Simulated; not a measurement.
Consider the ligand exchange at a B–C bond: `BCCO` + `COC(O)S` → `BSC(O)OC` + ethanol.

Gas-phase electronic energies from the program, PBE0-D4/def2-TZVP geometries. CBS: MP2 limit from def2 TZ/QZ plus the TZ coupled-cluster correction, frozen cores. Functionals use def2-TZVPP. Each species was taken in one conformer, which may not be the lowest.

| level | ΔE (kJ/mol) | difference from CCSD(T)/CBS |
| --- | --- | --- |
| r2SCAN-D4 | -119.2 | -8.2 |
| PBE0-D4 | -115.8 | -4.8 |
| ωB97X-V | -106.3 | 4.7 |
| ωB97M-V | -107.5 | 3.5 |
| PBE | -119.9 | -8.9 |
| PBE0 | -113.9 | -2.9 |
| HF/def2-TZVPP | -95.1 | 15.9 |
| MP2/def2-TZVPP | -114.4 | -3.4 |
| MP2/def2-QZVPP | -113.8 | -2.8 |
| CCSD/CBS(def2) | -105.7 | 5.3 |
| CCSD(T)/CBS | -111.0 | 0 |

Largest T1 diagnostic among the species: 0.014.

From PBE to PBE0 (25 % exact exchange), in def2-TZVPP and without D4, ΔE moves by +6.0 kJ/mol. The D4 term adds −3.3 kJ/mol with B3LYP and −1.9 kJ/mol with PBE0; it sums over pairs of atoms, weighted by their polarisabilities, and B3LYP, whose exchange is more repulsive, gets the larger term.

B3LYP here is the variant with VWN-RPA as its local correlation; programs differ in this.

CCSD(T)/CBS has its own doubt, a few kJ/mol and more with outer-core shells, so smaller differences from it don't rank the levels.

Wall-clock times of runs on species here (9 to 13 atoms): PBE0-D4/def2-TZVPP single point (4 runs), 1.5 to 4 s each on 2 to 4 threads, plus one NVIDIA H100 GPU for one of the runs; PBE0-D4/def2-TZVP vibrational analysis (2 runs), 63 to 74 s each on 2 threads. They ran on AMD EPYC 7R13 or Intel Xeon 6975P-C (where recorded). Some hosts and some GPUs were shared, and the program was a development build.
